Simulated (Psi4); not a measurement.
Here is a job for Psi4.
```
memory 2 GB

molecule {
0 2
  C     0.00788728    1.06774097    0.04664582
  C    -0.00763800   -1.03399532   -0.04517160
  C    -1.08467578    0.06806734    0.00750974
  C     1.08556611    0.05246214   -0.00224423
  H     0.01578849    2.13736921    0.09337410
  H    -0.01599358   -1.62576582   -0.95751018
  H    -0.00859656   -1.70312770    0.81208260
  H    -1.73307724    0.04050504    0.89034144
  H    -1.74043106    0.11741518   -0.86891810
  H     1.74141305    0.01552159    0.87472563
  H     1.73405923    0.09243173   -0.88453390
}

set basis def2-tzvpd
set reference uks

energy('pbe')
print_variables()
```

Problem. What is the computed number of basis functions (PBE/def2-TZVPD run with Psi4 1.11)?

Solution. 211

Problem. Predict the total energy from PBE/def2-TZVPD.

Solution. -156.3774 Eh

Problem. Give the nuclear repulsion energy at the level PBE/def2-TZVPD.

Solution. 120.1116 Eh

Problem. What <S^2> does PBE/def2-TZVPD give?

Solution. 0.754

Problem. What dipole moment does PBE/def2-TZVPD give?

Solution. 0.22 D

These values belong to the state on which the SCF converged, which isn't shown to be the lowest.
